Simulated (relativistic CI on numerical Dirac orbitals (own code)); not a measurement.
**Ac XLIX: computed level list**

Method of calculation: Dirac-Coulomb-Breit CI, separate exchange-only KLI orbitals for each configuration, model QED (radiative potential, 1s self-energy scaled to tabulated hydrogen-like ionisation energies), unscaled Slater integrals (own radial code, finite nucleus).

Configurations in the expansion (outside the closed core [Ar] 3d10): 4s2 4p6 4d5, 4s2 4p6 4d4 4f, 4s2 4p5 4d6, 4s2 4p5 4d5 4f, 4s 4p6 4d6, 4s 4p6 4d5 4f, 4s2 4p6 4d4 5s, 4s2 4p6 4d3 4f 5s, 4s2 4p6 4d4 5p, 4s2 4p6 4d4 5d, 4s2 4p5 4d5 5s, 4p6 4d6 4f, 4s2 4p6 4d4 5f, 4s2 4p6 4d3 5s 5p, 4s 4p6 4d4 4f 5s, 4s2 4p6 4d4 5g, 4s2 4p6 4d4 6s, 4p6 4d7, 4p5 4d8, 4p5 4d7 4f, 4s2 4p6 4d3 5s2, 4s2 4p6 4d2 4f 5s2, 4s2 4p5 4d3 4f 5s2, 4s 4p6 4d3 4f 5s2. Double excitations out of closed p, d and f shells are left out; levels of such configurations are missing from the list, as are those of other unlisted configurations, and high levels can miss mixing partners. These lack a partner that the ground configuration has and come out too high: 4s2 4p5 4d5 5s.

The lowest level is 4s2 4p6 4d5 2D_5/2, with 26 % of that term; Hund's rules for 4s2 4p6 4d5 give 6S with J = 5/2, of which the calculation keeps J, while another term leads.

```
No.  Configuration  Term     J   E (eV)   %  Lifetime (s)  jj configuration (%)
  1    4s2 4p6 4d5    2D   5/2    0.000  26                          4d5/2 (97)
  2    4s2 4p6 4d5    6S   5/2   40.474  33      9.08e-07  4d3/2^3 4d5/2^2 (96)
  3    4s2 4p6 4d5    4G   7/2   46.688  31      1.94e-06  4d3/2^3 4d5/2^2 (99)
  4    4s2 4p6 4d5    2H  11/2   47.576  45                4d3/2^3 4d5/2^2 (99)
  5    4s2 4p6 4d5    4D   3/2   47.803  39      8.97e-07  4d3/2^3 4d5/2^2 (99)
  6    4s2 4p6 4d5    2G   9/2   50.401  34      1.41e-03  4d3/2^3 4d5/2^2 (98)
  7    4s2 4p6 4d5    2D   5/2   52.666  36      4.71e-05  4d3/2^3 4d5/2^2 (97)
  8    4s2 4p6 4d5    2F   7/2   54.701  40      3.83e-05  4d3/2^3 4d5/2^2 (98)
  9    4s2 4p6 4d5    4P   1/2   54.833  37      1.96e-04  4d3/2^3 4d5/2^2 (95)
 10    4s2 4p6 4d5    2D   3/2   65.138  63      9.31e-06  4d3/2^3 4d5/2^2 (95)
 11    4s2 4p6 4d5    6S   5/2   86.759  37      4.51e-07  4d3/2^2 4d5/2^3 (95)
 12    4s2 4p6 4d5    4D   7/2   91.427  52      7.93e-07  4d3/2^2 4d5/2^3 (99)
 13    4s2 4p6 4d5    4G  11/2   91.778  50      1.18e-06  4d3/2^2 4d5/2^3 (99)
 14    4s2 4p6 4d5    4G   9/2   92.859  63      1.18e-06  4d3/2^2 4d5/2^3 (98)
 15    4s2 4p6 4d5    2I  13/2   94.764  99      5.96e-06  4d3/2^2 4d5/2^3 (99)
 16    4s2 4p6 4d5    4D   1/2   95.332  78      6.31e-07  4d3/2^2 4d5/2^3 (98)
 17    4s2 4p6 4d5    2F   5/2   96.840  42      8.37e-07  4d3/2^2 4d5/2^3 (98)
 18    4s2 4p6 4d5    4P   3/2   96.924  53      4.63e-07  4d3/2^2 4d5/2^3 (98)
 19    4s2 4p6 4d5    2H   9/2  100.281  52      7.15e-07  4d3/2^2 4d5/2^3 (99)
 20    4s2 4p6 4d5    2G   7/2  101.081  61      2.35e-06  4d3/2^2 4d5/2^3 (99)
 21    4s2 4p6 4d5    2D   3/2  102.257  82      1.74e-06  4d3/2^2 4d5/2^3 (94)
 22    4s2 4p6 4d5    4F   5/2  102.494  65      6.74e-07  4d3/2^2 4d5/2^3 (98)
 23    4s2 4p6 4d5    4P   1/2  106.129  48      9.27e-07  4d3/2^2 4d5/2^3 (92)
 24    4s2 4p6 4d5    2G   7/2  106.328  48      1.32e-06  4d3/2^2 4d5/2^3 (97)
 25    4s2 4p6 4d5    2G   9/2  110.628  80      2.44e-06  4d3/2^2 4d5/2^3 (98)
 26    4s2 4p6 4d5    2P   3/2  118.478  74      2.36e-06  4d3/2^2 4d5/2^3 (98)
 27    4s2 4p6 4d5    2D   5/2  121.194  81      1.36e-06  4d3/2^2 4d5/2^3 (96)
 28    4s2 4p6 4d5    4P   5/2  139.294  34      2.96e-07    4d3/2 4d5/2^4 (97)
 29    4s2 4p6 4d5    2F   7/2  144.286  28      4.30e-07    4d3/2 4d5/2^4 (99)
 30    4s2 4p6 4d5    2H  11/2  145.274  54      5.50e-07    4d3/2 4d5/2^4 (99)
```

Energies count from the lowest computed level; lifetimes are radiative, by E1, M1, E2, M2, E3 decay to levels of this space only; some are left blank where a channel outside the calculation adds to the decay or the decay crosses a small, uncertain gap. Filled j subshells are mostly left out of the jj labels.

The mean weight of the leading LS term, summed over parents, in these 30 levels is 52 %, and that of the leading jj configuration (from the same eigenvectors) 97 %, so jj coupling describes them better and the LS labels are nominal.

At this charge energies of transitions that change n are usually good to better than 1 %, and those within a shell (Δn = 0) to a few per cent.

LS names give the leading component of a level, which can be under half, so a name can repeat, a term be missing and a line seem to break the LS rules.

The run behind this took 17 s (wall time) on one thread of Intel Xeon Platinum 8375C (Ice Lake). The host was shared with other jobs.
